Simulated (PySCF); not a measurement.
**Nuclear quadrupole coupling in 3,5-difluoropyridine**

Compound: 3,5-difluoropyridine, C₅H₃F₂N.
Numbering: `[F:1][c:2]1[cH:3][n:4][cH:5][c:6]([F:7])[cH:8]1` (hydrogens: H9 on C3; H10 on C5; H11 on C8)

Structure used (PBE0-D3(BJ)/def2-SVP), in Å, numbered top down from 1:
```
atom  x, y, z in Å
F1     2.5244    0.9687    0.2277
C2     1.3384    0.3799    0.1547
C3     1.2410   -1.0034    0.2972
N4     0.0735   -1.6309    0.2291
C5    -1.0335   -0.9291    0.0210
C6    -1.0022    0.4564   -0.1273
F7    -2.1291    1.1228   -0.3351
C8     0.2012    1.1450   -0.0620
H9     2.1448   -1.5963    0.4710
H10   -1.9889   -1.4611   -0.0354
H11    0.2491    2.2288   -0.1763
```

Field gradients from the PBE0/pcSseg-1 density (PySCF, non-relativistic), principal values in atomic units, ordered |Vxx| ≤ |Vyy| ≤ |Vzz|:

```
atom     Vxx     Vyy      Vzz
  N4  0.3710  0.8035  -1.1745
```

Find the asymmetry η = (Vxx − Vyy)/Vzz and the couplings χ = eQV/h (234.96 MHz × Q in barn × V in au), with Q(14N) = 0.02044 b.

```tsv
atom	environment	nucleus	η	χzz (MHz)	χxx (MHz)	χyy (MHz)
N4	pyridine-type nitrogen	14N	0.37	-5.64	1.78	3.86
```

The tensor is traceless: Vxx + Vyy + Vzz = 0.

What is Vzz at N4 in SI units (1 au = 9.71736 × 10²¹ V/m²)?

-1.1745 au = -11.414 × 10²¹ V/m².

And the gradient at the other heavy atoms, for which no coupling is worked out here?

```
atom                          environment  Vzz (au)     η
  F1                        aryl fluorine     2.969  0.14
  C2                  aromatic C–F carbon    -0.449  0.58
  C3  aromatic CH next to a ring nitrogen     0.223  0.55
  C5  aromatic CH next to a ring nitrogen     0.223  0.55
  C6                  aromatic C–F carbon    -0.448  0.58
  F7                        aryl fluorine     2.966  0.14
  C8                   aromatic CH carbon     0.236  0.04
```

What couplings would deuterons (Q(2H) = 0.00286 b) have in place of the hydrogens, at this geometry?

```tsv
atom	bonded to	bond length (Å)	Vzz (au)	η	χzz (kHz)
H9	C3	1.095	0.2954	0.08	199
H10	C5	1.095	0.2952	0.08	198
H11	C8	1.091	0.3051	0.06	205
```

Isolated species at its PBE0-D3(BJ)/def2-SVP geometry, gas phase. With so small a basis the couplings can be 20 % off.

Time and hardware: the PBE0/pcSseg-1 NMR shielding run behind this (11 atoms in its input) took 11 s (wall time) on one thread (processor not recorded).
